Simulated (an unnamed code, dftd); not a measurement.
Species: BHSCl, charge 0, doublet. BHSCl (SMILES S[B]Cl, doublet).
B3LYP-D3(BJ)/def2-TZVP minimum from the unnamed code:
```xyz
4

B      0.0672     0.5985    -0.3118
Cl    -1.5367    -0.0484    -0.3380
S      1.4640    -0.1835     0.4478
H      2.3643     0.7672     0.1407
```
Charge 0, spin multiplicity 2.

Quantity: enthalpy of formation at 298 K (by atomisation, with harmonic B3LYP-D3(BJ) thermal terms and the atoms' measured values of the G2/97 table; no spin-orbit terms), in kcal/mol. UHF or UKS for unpaired electrons; spin-orbit terms are left out. Correlated methods leave the cores frozen. Rows without X2C or -DK are non-relativistic. CBS(X,Y): correlation extrapolated as X^-3, Hartree-Fock from the larger set. A bracket is a step between two methods taken in the basis named. The functionals are non-relativistic, so their misses hold any scalar relativity. Double hybrids freeze cores in their MP2 part. 'core' is core correlation in cc-pwCVTZ (1s frozen past Ne), 'X2C' scalar relativity in cc-pVTZ-DK, both at CCSD(T). Where a partner has so few electrons that a lower coupled-cluster level is exact, that level stands in.

| level | program | enthalpy of formation at 298 K (kcal/mol) | difference against the last row |
|---|---|---|---|
| PBE0-D3(BJ)/def2-TZVPD | unnamed code + dftd3 | 1.4 | -7.7 |
| wB97X-V/def2-TZVPD | unnamed code | 7.7 | -1.4 |
| wB97M-V/def2-TZVPD | unnamed code | 6.9 | -2.2 |
| B2PLYP-D3(BJ)/def2-TZVPD | unnamed code + dftd3 | 11.3 | 2.2 |
| MP2/cc-pV(Q+d)Z | unnamed code | 3.9 | -5.2 |
| MP2/CBS(cc-pV(T+d)Z,cc-pV(Q+d)Z) | unnamed code | -0.1 | -9.2 |
| CCSD(T)/CBS(cc-pV(T+d)Z,cc-pV(Q+d)Z) + core + X2C | unnamed code | 9.7 | 0.6 |
| CCSDT(Q)/cc-pV(D+d)Z | unnamed code | 34.3 | 25.2 |
| CCSD(T)/CBS(cc-pV(T+d)Z,cc-pV(Q+d)Z) + [CCSDT(Q) - CCSD(T)]/cc-pV(D+d)Z + core + X2C | unnamed code | 9.1 | 0.0 |
